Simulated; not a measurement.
Reactions of CH₃FOSSi (`O[Si]1(F)CS1`).

Calculated with an electronic-structure code (gas phase, PBE0-D4/def2-TZVP geometries, no zero-point term in ΔE). CCSD(T)/CBS adds triple-zeta CCSD(T) − MP2 to the extrapolated MP2 energy (def2 sets, frozen cores). DFT in def2-TZVPP. For Br, Ge, Se outer-core shells are correlated without core-valence functions, which leaves a few kJ/mol of doubt a bond. Scalar relativity is left out up to krypton. One conformer a species, not always the lowest.

```tsv
reaction	ωB97M-V (eV)	PBE0-D4 (eV)	CCSD(T)/CBS(def2) (eV)
`O[Si]1(F)CS1` + tert-butylamine → `N[Si]1(F)CS1` + tert-butanol	0.38	0.37	0.41
`O[Si]1(F)CS1` + `C=C(C)[SiH3]` → `F[Si]1([SiH3])CS1` + `C=C(C)O`	1.43	1.22	1.48
`O[Si]1(F)CS1` + `NB[SeH]` → `F[SiH]1CS1` + `NB(O)[SeH]`	0.08	0.06	0.11
`O[Si]1(F)CS1` + `FC1=CC(F)(F)C1` → `O[SiH]1CS1` + `FC1=CC(F)(F)C1F`	2.26	2.20	2.34
`O[Si]1(F)CS1` + `F[SiH](F)[CH2][GeH3]` → `F[Si]1([GeH3])CS1` + `OC[SiH](F)F`	2.03	1.87	2.08
`O[Si]1(F)CS1` + `C[SiH](Cl)Br` → `C[Si]1(F)CS1` + `O[SiH](Cl)Br`	-0.06	-0.06	-0.04
`O[Si]1(F)CS1` + `O[SiH](F)[SiH](Cl)Cl` → `F[Si]1(F)CS1` + `O[SiH](O)[SiH](Cl)Cl`	0.10	0.11	0.10
```

Largest T1 diagnostic: 0.013, for `F[Si]1([SiH3])CS1`.

Wall-clock times of runs on species here: PBE0-D4/def2-TZVP vibrational analysis (14 runs), 61 s to 5.1 min each. They ran on 2 to 8 threads of various Arm Neoverse and Intel Xeon processors (where recorded). Some shared hosts; development build.
